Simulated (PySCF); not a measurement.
A species of formula C9H10O has this rotational fingerprint, computed with PBE0-D3(BJ)/def2-SVP geometry optimisation, gas phase (PySCF 2.14.0):

```
Rotational constants : A = 2280, B = 1103, C = 789.3 MHz
Dipole components    : |μa| = 2.52 D, |μb| = 2.70 D, |μc| = 0.08 D
Inertial defect      : -39.58 u·Å²
κ                    : -0.58
```

**Question.** Which structure is it? (One computed conformer of each.)
A. `[CH3:1][CH2:2][c:3]1[cH:4][cH:5][cH:6][cH:7][cH:8][c:9]1=[O:10]` with C1–C2–C3–C4 -99°
B. `[CH3:1][O:2]/[CH:3]=[CH:4]/[c:5]1[cH:6][cH:7][cH:8][cH:9][cH:10]1` with C1–O2–C3–C4 0°, C3–C4–C5–C6 3°
C. `[CH2:1]=[CH:2][c:3]1[cH:4][cH:5][c:6]([CH2:7][OH:8])[cH:9][cH:10]1` with C1–C2–C3–C4 178°, C5–C6–C7–O8 -26°, C6–C7–O8–H -59°
D. `[CH3:1][CH2:2][c:3]1[cH:4][cH:5][c:6]([CH:7]=[O:8])[cH:9][cH:10]1` with C1–C2–C3–C4 -84°, C5–C6–C7–O8 0° (4-ethylbenzaldehyde)

**Answer.** A. It is CCc1cccccc1=O, an asymmetric top, point group C1. The candidates at the same level (rigid rotor, commonest isotopes):

```json
{"SMILES": "CCc1ccc(C=O)cc1", "A (MHz)": "3981", "B (MHz)": "688.7", "C (MHz)": "621.2", "μa (D)": "3.46", "μb (D)": "1.38", "μc (D)": "0.16", "Δ (u·Å²)": "-47.24", "point group": "C1", "rotor": "near-prolate asymmetric top"}
{"SMILES": "CCc1cccccc1=O", "A (MHz)": "2280", "B (MHz)": "1103", "C (MHz)": "789.3", "μa (D)": "2.52", "μb (D)": "2.70", "μc (D)": "0.08", "Δ (u·Å²)": "-39.58", "point group": "C1", "rotor": "asymmetric top"}
{"SMILES": "CO/C=C/c1ccccc1", "A (MHz)": "4341", "B (MHz)": "620.9", "C (MHz)": "545.2", "μa (D)": "1.00", "μb (D)": "0.90", "μc (D)": "0.04", "Δ (u·Å²)": "-3.39", "point group": "near Cs", "rotor": "near-prolate asymmetric top"}
{"SMILES": "C=Cc1ccc(CO)cc1", "A (MHz)": "4466", "B (MHz)": "674.9", "C (MHz)": "593.9", "μa (D)": "0.64", "μb (D)": "0.64", "μc (D)": "0.87", "Δ (u·Å²)": "-11.02", "point group": "C1", "rotor": "near-prolate asymmetric top"}
```

`CCc1ccc(C=O)cc1` has A 75 % too high; `C=Cc1ccc(CO)cc1` has A 96 % too high; `CO/C=C/c1ccccc1` has A 90 % too high. No structure here is proved a minimum.

Run times: 4 timed runs behind this (PBE0-D3(BJ)/def2-SVP geometry optimisation; inputs of 20 atoms) took 89 s to 18 min of wall time each, on one thread of Arm Neoverse N1 or Arm Neoverse V2 (where recorded). Some hosts were shared with other jobs, which can slow a run.
